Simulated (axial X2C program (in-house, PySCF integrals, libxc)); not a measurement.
# Nuclear properties of FlS⁺

Calculated with an in-house all-electron X2C program for linear molecules (integrals from PySCF): two-component X2C with atomic mean-field Coulomb and Gaunt terms, Gaussian nuclei, basis Fl dyall-cv3z, S dyall-av3z with contracted cores.

R = 2.576 Å (near the PBE0 minimum at charge 1 of the determinant lowest at the starting distance; the state shown can have its own minimum elsewhere).

Input and command:
```json
{"zs": [114, 16], "q": 1, "bas": ["dyall-cv3z", "dyall-av3z"], "r0": 2.37, "levels": ["PBE0", "HF", "r2SCAN", "PBE50", "LDA"], "nst": 3}
```
```bash
python soeom_b.py task.json out
```

Keys: zs atomic numbers; q charge; bas basis sets; r0 starting distance in Å; levels methods; nst determinants followed.

Determinant lowest in the PBE0 search, Ω = 3/2 (⟨Sz⟩ = 0.64, ⟨Lz⟩ = 0.86 at PBE0), spin on the atoms Fl -0.06, S 0.70:

```
 level  Eeff magnitude (GV/cm)  Ws magnitude Fl (kHz)  A∥/gI Fl (MHz)  qzz Fl (a.u.)  A∥/gI S (MHz)  qzz S (a.u.)
  PBE0                     191                    332            1130         -24.78            198          0.36
    HF                     211                    367           -2620         -26.62            231          1.03
r2SCAN                     246                    428            2030         -22.90            202         -0.16
 PBE50                     258                    450            2650         -26.85            204          0.48
   LDA                     133                    231             273         -22.77            212          0.25
```

Eeff is the effective electric field on the electron electric dipole moment in this Ω state and Ws the scalar–pseudoscalar constant of the nucleus named (defined with the proton number Z and per Ω); A∥ (defined per Ω) follows by multiplying with gI = μI/(I μN); qzz is the electric field gradient, eQq0 = 234.96 MHz × Q/barn × qzz. The operators were transformed with the bare-nucleus X2C matrices; with these basis sets, hyperfine constants and field gradients can be off by tens of per cent, and where levels differ in sign neither size nor sign is settled.

Task: With gI(33S) = 0.4292 (g factors from the IAEA table of nuclear moments by Stone), turn the PBE0 values of the first state into constants in MHz.

Result: A∥(33S) = 198 × 0.4292 = 85 MHz.

Each state is one determinant with collinear spin, which with several unpaired electrons need not be a pure state. Unrestricted Hartree–Fock can overshoot spin polarisation at the nuclei. With several open shells hyperfine constants can be off by a factor of several. States lie within half an eV, so the first need not be the ground state. Further determinants of the search, some of them spin-mixed, are not shown. Where a field gradient or hyperfine factor spreads by more than a factor of two over the levels, a constant derived from it is not to be relied on.

Timing: the run behind this (2 atoms in its input) took 12 s (wall time) on one thread of Arm Neoverse N1. The host was shared with other jobs, which can slow a run.
